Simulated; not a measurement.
`BC(F)BC` + H–F → `BF` + `CBCF`  (ligand exchange at a B–C bond)

Gas-phase electronic energies from the program, PBE0-D4/def2-TZVP geometries. CBS: MP2 limit from def2 TZ/QZ plus the TZ coupled-cluster correction, frozen cores. This one scheme is used for every species. Each species was taken in one conformer, which may not be the lowest.

```tsv
species	HF/def2-TZVPP energy (Eh)
`BC(F)BC`	-228.67911
H–F	-100.06520
`BF`	-125.37976
`CBCF`	-203.42270
```

(1) Work out ΔE.

Largest T1 diagnostic among the species: 0.013.

Results:

(1) ΔE = (-125.37976) + (-203.42270) − (-228.67911) − (-100.06520) = -0.05815 Eh = -36.5 kcal/mol. CCSD(T)/CBS gives -29.2 kcal/mol.

In def2-TZVPP, CCSD(T) changes the Hartree–Fock value by +6.2 kcal/mol (the triples alone add +0.7 kcal/mol) and MP2 changes it by +6.5 kcal/mol. The D4 term adds +1.8 kcal/mol with B3LYP and +1.0 kcal/mol with PBE0; it sums over pairs of atoms, weighted by their polarisabilities, and B3LYP, whose exchange is more repulsive, gets the larger term.

B3LYP here is the variant with VWN-RPA as its local correlation; programs differ in this.

Wall times of runs on species here (2 to 12 atoms): PBE0-D4/def2-TZVPP single point (4 runs), 0.15 to 2.9 s each; CCSD(T)/def2-TZVPP single point (4 runs), 0.25 s to 2.9 min each. They ran on 2 to 4 threads of Arm Neoverse V1 or Intel Xeon Platinum 8559C (where recorded). Some hosts were shared, so the times are rough. The program was a development build.
